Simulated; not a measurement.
Reactions of `CSC(C)(C)C`.

Program: an electronic-structure code. Geometries: PBE0-D4/def2-TZVP. ΔE: electronic, gas phase. CBS: MP2 limit from def2 TZ/QZ plus the TZ coupled-cluster correction, frozen cores. This one scheme is used for every species, atoms too. Functionals use def2-TZVPP. Open shells (•) are unrestricted, without spin–orbit coupling. Spin–orbit coupling would lower the free atoms: a little for C, S. For Br, Ge outer-core shells are correlated without core-valence functions, so the limit isn't a true one: a few kJ/mol of doubt a bond, and 10 to 20 or more in all where bonds break to atoms. Scalar relativity is left out up to krypton. One conformer a species, not always the lowest.

| reaction | CCSD(T)/CBS(def2) (eV) |
| --- | --- |
| `CSC(C)(C)C` + `O[SiH](Br)O[SiH3]` → `CO[SiH](Br)O[SiH3]` + `CSC(C)C` | 0.69 |
| `CSC(C)(C)C` + H–F → `CC(C)(C)F` + CH₃SH | 0.22 |
| `CSC(C)(C)C` → `CC(C)(C)CS` | -0.05 |
| `CSC(C)(C)C` → `[CH2]` (triplet) + `CC(C)(C)S` | 4.45 |
| `CSC(C)(C)C` + `[SiH3]N[SiH3]` → `CC(C)(C)N([SiH3])[SiH3]` + CH₃SH | ? |
| `CSC(C)(C)C` → `CCCCSC` | ? |
| `CSC(C)(C)C` + `NBCBr` → `CNBCBr` + `CC(C)(C)S` | ? |
| `CSC(C)(C)C` → 5 C• + 12 H• + S• | 71.81 |
| `CSC(C)(C)C` + `[CH3][GeH2][SH]` → `C[S][GeH2][CH3]` + `CC(C)(C)S` | 0.07 |

Q: Fill in the missing values. (An estimate is asked.)

A: The calculation gave: `CSC(C)(C)C` + `[SiH3]N[SiH3]` → `CC(C)(C)N([SiH3])[SiH3]` + CH₃SH: +0.38 eV; `CSC(C)(C)C` → `CCCCSC`: +0.16 eV; `CSC(C)(C)C` + `NBCBr` → `CNBCBr` + `CC(C)(C)S`: +0.37 eV.

Largest T1 diagnostic: 0.011, for `[CH2]` (triplet).

Wall-clock times of runs on species here (2 to 22 atoms): PBE0-D4/def2-TZVPP single point (17 runs), 0.15 to 7.5 s each on 2 to 4 threads, plus one NVIDIA H100 GPU for 5 of the runs; PBE0-D4/def2-TZVP vibrational analysis (11 runs), 1.2 s to 5.1 min each on 2 to 4 threads. They ran on various AMD EPYC, Arm Neoverse and Intel Xeon processors (where recorded). Some hosts and some GPUs were shared with other jobs. The program was a development build.
